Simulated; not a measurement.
Harmonic frequencies (cm⁻¹) at PBE0-D4/def2-TZVP from the program: 128, 169, 182, 402, 424, 531, 576, 676, 767, 825, 852, 931, 945, 981, 1197, 1256, 1400, 1428, 1902, 1906, 3122, 3125, 3187, 3205.

(1) Which molecule is it?
A. `C=N[BH][AlH][NH2]`
B. `[AlH2][B]1CC1`
C. `B[C](=C)[AlH2]`
D. `C[B]1[CH2][AlH]1`

Results:

(1) B.

Wall-clock times of runs on species here: PBE0-D4/def2-TZVP vibrational analysis (4 runs), 1.9 to 2.8 min each. They ran on 2 to 4 threads of Arm Neoverse V1 (where recorded). Some shared hosts; development build.
